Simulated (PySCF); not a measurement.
Isomers of C6H14OSi.

All values: PBE0/pcSseg-1 (PySCF) at GFN2-xTB geometries, gas phase, one conformer each.

Question: Rank by HOMO energy, lowest first.
A. `[CH3:1][C@H:2]1[CH2:3][O:4][Si:5]([CH3:6])([CH3:7])[CH2:8]1` with C1–C2–C3–O4 165°, C2–C3–O4–Si5 -25°, C3–O4–Si5–C6 121°, O4–Si5–C8–C2 20°
B. `[CH3:1][CH2:2]/[CH:3]=[CH:4]\[SiH2:5][CH2:6][O:7][CH3:8]` with C1–C2–C3–C4 -107°, C3–C4–Si5–C6 170°, C4–Si5–C6–O7 60°, Si5–C6–O7–C8 179°
C. `[CH3:1][CH:2]([CH3:3])[C@H:4]1[CH2:5][CH2:6][O:7][SiH2:8]1` with C1–C2–C4–C5 -178°, C2–C4–C5–C6 160°, C4–C5–C6–O7 -39°, C5–C6–O7–Si8 24°, C6–O7–Si8–C4 -2°
D. `[CH3:1][CH2:2][CH2:3][C@H:4]([SiH3:5])[C:6]([CH3:7])=[O:8]` with C1–C2–C3–C4 180°, C2–C3–C4–Si5 -173°, C3–C4–C6–C7 -144°
E. `[CH3:1][CH2:2][CH:3]([CH2:4][CH3:5])[C:6](=[O:7])[SiH3:8]` with C1–C2–C3–C4 174°, C2–C3–C4–C5 -173°, C2–C3–C6–O7 -61°

Answer: C (-7.74 eV), A (-7.47 eV), B (-7.33 eV), D (-7.14 eV), E (-6.70 eV).

Question: Rank by dipole moment, highest first.
A. `[CH3:1][CH2:2][C@@H:3]([OH:4])[C@H:5]1[CH2:6][CH2:7][SiH2:8]1` with C1–C2–C3–O4 61°, C2–C3–O4–H 61°, C2–C3–C5–C6 77°, C3–C5–C6–C7 129°, C5–C6–C7–Si8 -9°, C6–C7–Si8–C5 8°, C3–C5–Si8–C7 -128°
B. `[CH3:1][CH2:2][CH:3]([CH2:4][CH3:5])[C:6](=[O:7])[SiH3:8]` with C1–C2–C3–C4 174°, C2–C3–C4–C5 -173°, C2–C3–C6–O7 -61°
C. `[CH3:1][C@H:2]1[CH2:3][O:4][Si:5]([CH3:6])([CH3:7])[CH2:8]1` with C1–C2–C3–O4 165°, C2–C3–O4–Si5 -25°, C3–O4–Si5–C6 121°, O4–Si5–C8–C2 20°
D. `[CH3:1][CH:2]([CH3:3])[CH2:4][C@@H:5]1[CH2:6][O:7][SiH2:8]1` with C1–C2–C4–C5 173°, C2–C4–C5–C6 -172°
E. `[CH3:1][CH2:2][CH2:3][C@H:4]([SiH3:5])[C:6]([CH3:7])=[O:8]` with C1–C2–C3–C4 180°, C2–C3–C4–Si5 -173°, C3–C4–C6–C7 -144°
F. `[CH3:1][CH:2]([CH3:3])[C@H:4]1[CH2:5][CH2:6][O:7][SiH2:8]1` with C1–C2–C4–C5 -178°, C2–C4–C5–C6 160°, C4–C5–C6–O7 -39°, C5–C6–O7–Si8 24°, C6–O7–Si8–C4 -2°

Answer: E (2.67 D), B (2.29 D), D (2.02 D), F (1.83 D), A (1.58 D), C (1.30 D).

Question: Rank by LUMO energy, highest first.
A. `[CH3:1][CH:2]([CH3:3])[CH2:4][C@@H:5]1[CH2:6][O:7][SiH2:8]1` with C1–C2–C4–C5 173°, C2–C4–C5–C6 -172°
B. `[CH3:1][CH2:2][CH2:3][C@H:4]([SiH3:5])[C:6]([CH3:7])=[O:8]` with C1–C2–C3–C4 180°, C2–C3–C4–Si5 -173°, C3–C4–C6–C7 -144°
C. `[CH3:1][CH2:2][C@@H:3]([OH:4])[C@H:5]1[CH2:6][CH2:7][SiH2:8]1` with C1–C2–C3–O4 61°, C2–C3–O4–H 61°, C2–C3–C5–C6 77°, C3–C5–C6–C7 129°, C5–C6–C7–Si8 -9°, C6–C7–Si8–C5 8°, C3–C5–Si8–C7 -128°
D. `[CH3:1][CH2:2][CH:3]([CH2:4][CH3:5])[C:6](=[O:7])[SiH3:8]` with C1–C2–C3–C4 174°, C2–C3–C4–C5 -173°, C2–C3–C6–O7 -61°
E. `[CH3:1][CH2:2]/[CH:3]=[CH:4]\[SiH2:5][CH2:6][O:7][CH3:8]` with C1–C2–C3–C4 -107°, C3–C4–Si5–C6 170°, C4–Si5–C6–O7 60°, Si5–C6–O7–C8 179°
F. `[CH3:1][CH:2]([CH3:3])[C@H:4]1[CH2:5][CH2:6][O:7][SiH2:8]1` with C1–C2–C4–C5 -178°, C2–C4–C5–C6 160°, C4–C5–C6–O7 -39°, C5–C6–O7–Si8 24°, C6–O7–Si8–C4 -2°

Answer: F (0.65 eV), C (0.50 eV), A (0.00 eV), E (-0.13 eV), B (-0.48 eV), D (-1.21 eV).

All values together:

```csv
SMILES,μ (D),HOMO (eV),LUMO (eV),lowest IAO charge (e),highest IAO charge (e),lowest Hirshfeld charge (e),highest Hirshfeld charge (e)
CC[C@@H](C)[C@H]1CO[SiH2]1,1.92,-7.68,-0.06,-0.679 (O),+0.992 (Si),-0.267 (O),+0.414 (Si)
C[C@@H](O)[C@H]1CCC[SiH2]1,1.77,-7.70,0.97,-0.549 (O),+0.729 (Si),-0.215 (O),+0.326 (Si)
CC/C=C\[SiH2]COC,0.97,-7.33,-0.13,-0.448 (C),+0.755 (Si),-0.152 (C),+0.327 (Si)
COC[C@H]1CC[SiH2]C1,1.22,-7.31,1.03,-0.546 (C),+0.737 (Si),-0.162 (C),+0.342 (Si)
CC(C)C[C@@H]1CO[SiH2]1,2.02,-7.68,0.00,-0.679 (O),+0.992 (Si),-0.268 (O),+0.411 (Si)
C[C@H]1CO[Si](C)(C)C1,1.30,-7.47,1.27,-0.740 (C),+1.261 (Si),-0.245 (O),+0.457 (Si)
CCC(CC)C(=O)[SiH3],2.29,-6.70,-1.21,-0.418 (C),+0.530 (Si),-0.210 (O),+0.304 (Si)
CC[C@@H](O)[C@H]1CC[SiH2]1,1.58,-7.38,0.50,-0.549 (O),+0.726 (Si),-0.215 (O),+0.337 (Si)
CCC[C@H]([SiH3])C(C)=O,2.67,-7.14,-0.48,-0.476 (C),+0.612 (Si),-0.235 (O),+0.322 (Si)
CC(C)[C@H]1CCO[SiH2]1,1.83,-7.74,0.65,-0.656 (O),+0.976 (Si),-0.244 (O),+0.391 (Si)
```

Conformers: `[CH3:1][CH2:2][C@@H:3]([CH3:4])[C@H:5]1[CH2:6][O:7][SiH2:8]1` with C1–C2–C3–C4 69°, C2–C3–C5–C6 70°; `[CH3:1][C@@H:2]([OH:3])[C@H:4]1[CH2:5][CH2:6][CH2:7][SiH2:8]1` with C1–C2–O3–H 60°, C1–C2–C4–C5 72°, C2–C4–C5–C6 160°, C4–C5–C6–C7 -51°, C5–C6–C7–Si8 38°, C6–C7–Si8–C4 -13°; `[CH3:1][CH2:2]/[CH:3]=[CH:4]\[SiH2:5][CH2:6][O:7][CH3:8]` with C1–C2–C3–C4 -107°, C3–C4–Si5–C6 170°, C4–Si5–C6–O7 60°, Si5–C6–O7–C8 179°; `[CH3:1][O:2][CH2:3][C@H:4]1[CH2:5][CH2:6][SiH2:7][CH2:8]1` with C1–O2–C3–C4 -178°, O2–C3–C4–C5 66°, C3–C4–C5–C6 176°, C4–C5–C6–Si7 -39°, C5–C6–Si7–C8 14°, C6–Si7–C8–C4 13°; `[CH3:1][CH:2]([CH3:3])[CH2:4][C@@H:5]1[CH2:6][O:7][SiH2:8]1` with C1–C2–C4–C5 173°, C2–C4–C5–C6 -172°; `[CH3:1][C@H:2]1[CH2:3][O:4][Si:5]([CH3:6])([CH3:7])[CH2:8]1` with C1–C2–C3–O4 165°, C2–C3–O4–Si5 -25°, C3–O4–Si5–C6 121°, O4–Si5–C8–C2 20°; `[CH3:1][CH2:2][CH:3]([CH2:4][CH3:5])[C:6](=[O:7])[SiH3:8]` with C1–C2–C3–C4 174°, C2–C3–C4–C5 -173°, C2–C3–C6–O7 -61°; `[CH3:1][CH2:2][C@@H:3]([OH:4])[C@H:5]1[CH2:6][CH2:7][SiH2:8]1` with C1–C2–C3–O4 61°, C2–C3–O4–H 61°, C2–C3–C5–C6 77°, C3–C5–C6–C7 129°, C5–C6–C7–Si8 -9°, C6–C7–Si8–C5 8°, C3–C5–Si8–C7 -128°; `[CH3:1][CH2:2][CH2:3][C@H:4]([SiH3:5])[C:6]([CH3:7])=[O:8]` with C1–C2–C3–C4 180°, C2–C3–C4–Si5 -173°, C3–C4–C6–C7 -144°; `[CH3:1][CH:2]([CH3:3])[C@H:4]1[CH2:5][CH2:6][O:7][SiH2:8]1` with C1–C2–C4–C5 -178°, C2–C4–C5–C6 160°, C4–C5–C6–O7 -39°, C5–C6–O7–Si8 24°, C6–O7–Si8–C4 -2°.

Time and hardware: 10 timed runs behind this (PBE0/pcSseg-1 NMR shielding; inputs of 22 atoms) took 33 s to 1.7 min of wall time each (median 82 s), on one thread of Arm Neoverse N1 or Arm Neoverse V2. The hosts were shared, so the times are rough.
